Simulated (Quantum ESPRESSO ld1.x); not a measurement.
Species: the actinium ion Ac70+. Configuration: [Ar] 3d1. All-electron calculation, Dirac Kohn-Sham, revPBE, spin-unpolarised, spherical densities, point nucleus; open shells fill j = l - 1/2 first. Program: ld1.x of Quantum ESPRESSO 7.5.

Normalised radial functions P(r) = r R(r) (large component), r in bohr:

r,2s1/2,3d3/2
0.0006999,0.8361,0.0001
0.0007766,0.8975,0.0002
0.0008686,0.9676,0.0002
0.0009638,1.0365,0.0003
0.001078,1.1148,0.0003
0.001196,1.1912,0.0004
0.001338,1.2772,0.0005
0.001485,1.3603,0.0006
0.001661,1.4529,0.0008
0.001842,1.5411,0.0010
0.002061,1.6378,0.0013
0.002287,1.7282,0.0017
0.002537,1.8181,0.0021
0.002838,1.9128,0.0027
0.003149,1.9970,0.0035
0.003522,2.0814,0.0045
0.003908,2.1515,0.0057
0.004372,2.2147,0.0075
0.004851,2.2587,0.0095
0.005426,2.2862,0.0124
0.00602,2.2889,0.0159
0.006734,2.2622,0.0208
0.007472,2.2049,0.0267
0.008357,2.1028,0.0348
0.009273,1.9654,0.0446
0.01029,1.7823,0.0571
0.01151,1.5297,0.0744
0.01277,1.2407,0.0950
0.01428,0.8691,0.1232
0.01585,0.4689,0.1564
0.01773,-0.0177,0.2016
0.01967,-0.5142,0.2541
0.022,-1.0852,0.3243
0.02441,-1.6341,0.4045
0.02731,-2.2244,0.5098
0.0303,-2.7489,0.6275
0.03362,-3.2261,0.7662
0.0376,-3.6585,0.9407
0.04173,-3.9590,1.1264
0.04667,-4.1500,1.3506
0.05179,-4.1895,1.5778
0.05792,-4.0778,1.8364
0.06427,-3.8374,2.0804
0.07189,-3.4518,2.3336
0.07977,-3.0057,2.5448
0.08922,-2.4721,2.7274
0.099,-1.9677,2.8377
0.1107,-1.4567,2.8750
0.1229,-1.0418,2.8222
0.1363,-0.7022,2.6806
0.1525,-0.4268,2.4344
0.1692,-0.2494,2.1340
0.1893,-0.1278,1.7603
0.21,-0.0627,1.3972
0.2349,-0.0261,1.0233
0.2606,-0.0103,0.7185
0.2915,-0.0033,0.4544
0.3235,-0.0010,0.2740
0.3618,-0.0002,0.1443
0.4015,-0.0001,0.0719
0.449,0.0000,0.0301
0.4983,0.0000,0.0119

2s1/2: eigenvalue -25342 eV, 1 radial node at r = 0.0177 bohr, <r> = 0.0590 bohr, 90 % of the charge inside 0.0929 bohr. 3d3/2: eigenvalue -8404.2 eV, 0 radial nodes, <r> = 0.129 bohr, 90 % of the charge inside 0.198 bohr.

The calculation behind this took 1.8 s on one thread (processor not recorded).
